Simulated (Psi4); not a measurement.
Input for Psi4:
```
memory 2 GB

molecule {
1 1
  C    -0.04046149    0.72612472   -0.44062276
  O     0.13213903    0.00998327    0.79933407
  C    -0.00392786   -0.73449555   -0.42841980
  H     0.84763084    1.27754798   -0.73314511
  H    -0.97631255    1.25796217   -0.56708935
  H    -0.91196936   -1.31448875   -0.54559744
  H     0.91074188   -1.24564105   -0.71206477
  H    -0.66086697   -0.00502153    1.37747944
}

set basis 6-311g**

energy('blyp')
print_variables()
```

**Question.** Predict the total energy from BLYP/6-311G** run with Psi4 1.11.

**Answer.** -154.0737 Eh

**Question.** Give the number of basis functions at the level BLYP/6-311G**.

**Answer.** 84

**Question.** Estimate the nuclear repulsion energy that BLYP/6-311G** returns for this input.

**Answer.** 83.1891 Eh
